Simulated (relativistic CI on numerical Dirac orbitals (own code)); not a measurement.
**One change at a time: Hs XLVII**

Base calculation: Dirac-Coulomb-Breit CI, orbitals from a KLI potential per configuration, model QED, unscaled Slater integrals.

Configurations in the expansion (outside the closed core [Kr]): 4d¹⁰4f¹⁴5s², 4d¹⁰4f¹⁴5s5p, 4d¹⁰4f¹⁴5s5d, 4d¹⁰4f¹⁴5s5f, 4d¹⁰4f¹⁴5s5g, 4d¹⁰4f¹⁴5p5d, 4d¹⁰4f¹³5s²5p, 4d¹⁰4f¹⁴5s6s, 4d¹⁰4f¹³5s²5d, 4d¹⁰4f¹⁴5p5g, 4d¹⁰4f¹⁴5d5f, 4d¹⁰4f¹⁴5s6p, 4d¹⁰4f¹³5s²5f, 4d¹⁰4f¹⁴5s6d, 4d⁹4f¹⁴5s²5p, 4d¹⁰4f¹³5s²6s, 4d¹⁰4f¹⁴5p², 4d¹⁰4f¹³5p³, 4d¹⁰4f¹⁴5d², 4d¹⁰4f¹³5p5d², 4d¹⁰4f¹⁴5f², 4d¹⁰4f¹³5p5f², 4d¹⁰4f¹⁴5p5f, 4d¹⁰4f¹³5p²5f, 4d¹⁰4f¹⁴5g², 4d¹⁰4f¹³5p5g², 4d¹⁰4f¹⁴5d5g, 4d¹⁰4f¹³5p5d5g. Double excitations out of closed p, d and f shells are left out; levels of such configurations are missing from the list, as are those of other unlisted configurations, and high levels can miss mixing partners. These lack a partner that the ground configuration has and come out too high: 4d¹⁰4f¹³5s²5d, 4d⁹4f¹⁴5s²5p, 4d¹⁰4f¹³5s²6s, 4d¹⁰4f¹³5s²5f.

Variants: (1) only the first 3 configurations. Shifts of the energy above 4d¹⁰4f¹⁴5s² ¹S0, in eV, for the lowest level and the first level of each name with at least 55 % of one term (blank where a level changes its place among those of its configuration and J or its character, or is not in the variant):

```tsv
Level	Base	Δ(1)
4d¹⁰4f¹⁴5s² ¹S0	0.000	0.000
4d¹⁰4f¹⁴5s5p ³P°0	93.239	-1.082
4d¹⁰4f¹⁴5s5p ³P°1	100.598	-0.770
4d¹⁰4f¹⁴5p² ³P0	209.423	
4d¹⁰4f¹⁴5s5p ³P°2	310.307	-1.022
4d¹⁰4f¹⁴5s5p ¹P°1	323.654	-0.275
4d¹⁰4f¹⁴5p² ³P1	419.326	
4d¹⁰4f¹⁴5p² ¹D2	420.901	
4d¹⁰4f¹³5s²5p ³D3	438.237	
4d¹⁰4f¹³5s²5p ³G3	468.480	
4d¹⁰4f¹⁴5s5d ³D1	472.380	-0.306
4d¹⁰4f¹⁴5s5d ³D2	476.188	-0.850
4d¹⁰4f¹⁴5s5d ³D3	510.146	-0.233
4d¹⁰4f¹⁴5s5d ¹D2	516.413	-0.659
```

At this charge energies of transitions that change n are usually good to better than 1 %, and those within a shell (Δn = 0) to a few per cent.

Ionisation energy from the two ground configurations alone: base 2159.95 eV.

LS names give the leading component of a level, which can be under half, so a name can repeat, a term be missing and a line seem to break the LS rules.

Cost: of two timed runs behind this, the shorter took 0.12 s of wall time and the longer 4.5 s, on one thread of AMD EPYC 9R45 (Zen 5). The hosts were shared, so the times are rough.
